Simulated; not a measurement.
Reactions of C2H5BS, SMILES `BC(=C)S`.

Program: an electronic-structure code. Geometries: PBE0-D4/def2-TZVP. ΔE: electronic, gas phase. CCSD(T)/CBS is the MP2 limit (def2-TZVPP, def2-QZVPP) plus CCSD(T) − MP2 in def2-TZVPP, frozen cores. This one scheme is used for every species. Each species was taken in one conformer, which may not be the lowest.

```csv
reaction,CCSD/CBS(def2) (kJ/mol)
`BC(=C)S` + `CCN` → `BNCC` + `C=CS`,-128
`BC(=C)S` + `OC(O)O` → `BOC(O)O` + `C=CS`,-109
`BC(=C)S` + H₂ → `BC=C` + H₂S,-62
`BC(=C)S` + `NCS` → `BSCN` + `C=CS`,-76
`BC(=C)S` + `O[SiH2]F` → `BC(=C)O[SiH2]F` + H₂S,35
`BC(=C)S` + `[SiH3][SiH2]N[SiH2]Cl` → `BN([SiH2][SiH3])[SiH2]Cl` + `C=CS`,-93
`BC(=C)S` + H–F → `C=C(F)S` + BH₃,118
`BC(=C)S` → `BSC=C`,-78
`BC(=C)S` + `CB(S)C[SiH3]` → `BB(C)C[SiH3]` + `C=C(S)S`,176
`BC(=C)S` → `CB1CS1`,-142
```

(1) Give the CCSD(T)/CBS values in the same order. (Best estimate.)

Largest T1 diagnostic: 0.014, for `BSC=C`.

Answers

(1) The program gave: -127, -107, -54, -77, 36, -93, 121, -79, 178, -143 kJ/mol.

Wall times of runs on species here: PBE0-D4/def2-TZVP vibrational analysis (18 runs), 0.15 s to 6.3 min each. They ran on 2 to 4 threads of various AMD EPYC, Arm Neoverse and Intel Xeon processors (where recorded). Some shared hosts; development build.
